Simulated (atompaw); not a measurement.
PBEsol PAW (atompaw) dataset for vanadium, scalar-relativistic all-electron reference.

The input file (atompaw 4.2.0.5):

```
V 23
GGA-PBESOL scalarrelativistic loggrid 1500 logderivrange -5 5 251
4 4 3 0 0 0
4 0 1
4 1 1
3 2 3
0 0 0
c
c
c
v
c
v
v
v
2
2.30 1.70 2.15 1.55
y
2.05
n
n
y
0.05
n
custom rrkj gramschmidtortho sinc
bessel
2.30
2.30
1.75
1.75
2.30
1.60
PWSCFOUT
UPFDX 0.0125d0 UPFXMIN -7.d0 UPFZMESH 23.d0
END
```

Command:

```bash
atompaw < V.input > V.log
```

Resulting log (summary file):

```
Completed calculations for V (AE)

 Exchange-correlation type: GGA, Perdew-Burke-Ernzerhof modified (PBEsol)

 Radial integration grid is logarithmic
 r0 =   3.5730895E-04 h =   8.2181060E-03   n =      1500 rmax =   8.0000000E+01

 Scalar relativistic calculation

 AEatom converged in  36 iterations
   nz     =  23.00
   delta  =       1.338081147764E-15

 All Electron Orbital energies:
  n  l      occupancy      energy
  1  0      2.0000000E+00 -3.9393886E+02
  2  0      2.0000000E+00 -4.4337856E+01
  3  0      2.0000000E+00 -5.2517310E+00
  4  0      1.0000000E+00 -4.0722902E-01
  2  1      6.0000000E+00 -3.7054458E+01
  3  1      6.0000000E+00 -3.3343641E+00
  4  1      1.0000000E+00 -1.5416506E-01
  3  2      3.0000000E+00 -4.7850699E-01

 Total energy
   Total                    :    -1895.72284007014332

 ---
 Completed calculations for V (SC)

 Exchange-correlation type: GGA, Perdew-Burke-Ernzerhof modified (PBEsol)

 Radial integration grid is logarithmic
 r0 =   3.5730895E-04 h =   8.2181060E-03   n =      1500 rmax =   8.0000000E+01

 Scalar relativistic calculation

 SCatom converged in   4 iterations
   nz     =  23.00
   delta  =       7.497890820461E-17

 Valence Electron Orbital energies:
  n  l      occupancy      energy
   4  0      1.0000000E+00 -4.0722902E-01
   3  1      6.0000000E+00 -3.3343641E+00
   4  1      1.0000000E+00 -1.5416505E-01
   3  2      3.0000000E+00 -4.7850699E-01

 Total energy
   Total                    :    -1895.72284007718531
   Valence                  :     -167.79523398376926

 PAW parameters:
       lmax =            2
         rc =    2.3160732132041875
        irc =         1069
   rc_shape =    1.7087266190663031
    rc_vloc =    2.1509258434835821
    rc_core =    1.5610044248963681
   Vloc: truncated form - Vps(r)=A.sin(qr)/r for r<rc
   Projector type: RRKJ pseudization + Gram-Schmidt ortho.
   Sinc^2 compensation charge shape zeroed at   1.7087E+00

 Number of basis functions     6
 No.   n  nodes  l      Energy         Cp coeff         Occ
  1    4    3    0   -0.4072290E+00  0.1000000E+01  0.1000000E+01
  2  999    4    0    0.2050000E+01  0.6662850E-01  0.0000000E+00
  3    3    1    1   -0.3334364E+01  0.1000000E+01  0.6000000E+01
  4    4    2    1   -0.1541651E+00  0.5099197E+00  0.1000000E+01
  5    3    0    2   -0.4785070E+00  0.1000000E+01  0.3000000E+01
  6  999    1    2    0.5000000E-01  0.3791137E+00  0.0000000E+00

 Eigenvalues of overlap operator (in the basis of projectors):
    1        4.68912626E-02
    2        2.30616443E-01
    3        3.89858766E-01
    4        5.92229481E+00
    5        9.83526914E+00
    6        1.48917902E+01

 Orbital leakage outside PAW augmentation regions
   orb  is_core?  %out_of_sphere
   1 0    T           0.00
   2 0    T           0.00
   3 0    T           0.29
   4 0    F          78.28
   2 1    T           0.00
   3 1    F           0.92
   4 1    F          92.06
   3 2    F          12.73

 Summary of PAW energies
   Total valence energy     :   -167.79496353202822
   Smooth energy            :     42.83241406236155
   One center               :   -210.62737759438977
   Smooth kinetic           :     23.78822032222679
   Vloc energy              :     14.13299091630788
   Smooth exch-corr         :     -7.71068038434224
   One-center xc            :    -80.33834799904959
```

The run took about 3.6 s on one core of a shared server CPU.
